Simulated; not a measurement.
Reactions of `CC1(C)C=N1`.

Program: an electronic-structure code. Geometries: PBE0-D4/def2-TZVP. ΔE: electronic, gas phase. CBS: MP2 limit from def2 TZ/QZ plus the TZ coupled-cluster correction, frozen cores. DFT in def2-TZVPP. Elements past krypton have def2 core potentials. For Te outer-core shells are correlated without core-valence functions, which leaves a few kJ/mol of doubt a bond. One conformer a species, not always the lowest.

| reaction | HF/CBS(def2) (kcal/mol) | PBE-D4 (kcal/mol) | ωB97M-V (kcal/mol) | CCSD(T)/CBS(def2) (kcal/mol) |
| --- | --- | --- | --- | --- |
| `CC1(C)C=N1` + `C=C(N)[TeH]` → `C=C(N)[Te]C` + `CC1C=N1` | 2.2 | 1.2 | 1.8 | 0.5 |
| `CC1(C)C=N1` + `OB(S)Cl` → `CSB(O)Cl` + `CC1C=N1` | 4.6 | 4.3 | 5.0 | 5.0 |
| `CC1(C)C=N1` + `O[SiH](O)O` → `C[Si](O)(O)O` + `CC1C=N1` | -8.5 | -9.1 | -9.5 | -8.5 |
| `CC1(C)C=N1` + `O[SiH2][SiH3]` → `CO[SiH2][SiH3]` + `CC1C=N1` | 11.9 | 15.4 | 15.3 | 16.2 |

Largest T1 diagnostic: 0.012, for `O[SiH2][SiH3]`.

Wall times of runs on species here: PBE0-D4/def2-TZVP vibrational analysis (6 runs), 68 s to 2.9 min each. They ran on 2 to 4 threads of AMD EPYC 7R13 or Arm Neoverse V1 (where recorded). Some shared hosts; development build.
